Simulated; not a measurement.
C2H6CuSe2, that is [Cu(SeMe)2]- with one electron fewer. Charge 0, multiplicity 2. Geometry B3LYP-D4/def2-SVPD; atoms count from 1.

Cartesian coordinates in Å:
```
Cu 0.002 -0.005 0.002
Se 1.870 1.276 -0.165
C 2.156 1.718 1.742
H 1.237 2.130 2.176
H 2.962 2.458 1.805
H 2.443 0.811 2.288
Se -1.882 -1.262 0.163
C -2.157 -1.716 -1.742
H -2.171 -0.802 -2.348
H -3.116 -2.238 -1.835
H -1.345 -2.369 -2.085
```

No other spin state of charge 0 was run.

Question: Estimate the Mulliken populations from the PBE0/def2-TZVPD orbitals of the program.

Answer: 
| atom | charge (e) | spin (α − β) | d electrons |
| --- | --- | --- | --- |
| Cu1 | -0.45 | 0.11 | 9.70 |
| Se2 | 0.11 | 0.46 | – |
| C3 | -0.50 | -0.03 | – |
| H4 | 0.21 | 0.01 | – |
| H5 | 0.19 | 0.00 | – |
| H6 | 0.21 | 0.01 | – |
| Se7 | 0.11 | 0.46 | – |
| C8 | -0.50 | -0.03 | – |
| H9 | 0.21 | 0.01 | – |
| H10 | 0.19 | 0.00 | – |
| H11 | 0.21 | 0.01 | – |
Mulliken values and Mayer orders depend strongly on the basis. With diffuse functions, as here, like atoms can get unlike values, and bond orders can come out too low or too high.

Question: Where does the spin sit?

Answer: Summed by element: Cu 0.11, Se 0.92, C -0.07, H 0.04, of 1 unpaired in all. Largest on single atoms: Se7 0.46, Se2 0.46, Cu1 0.11.

Question: And the Mayer bond orders between bonded heavy atoms (over 0.3)?

Answer: Cu1–Se2 1.01 (2.27 Å); Cu1–Se7 1.01 (2.27 Å); Se2–C3 0.83 (1.98 Å); Se7–C8 0.82 (1.98 Å).
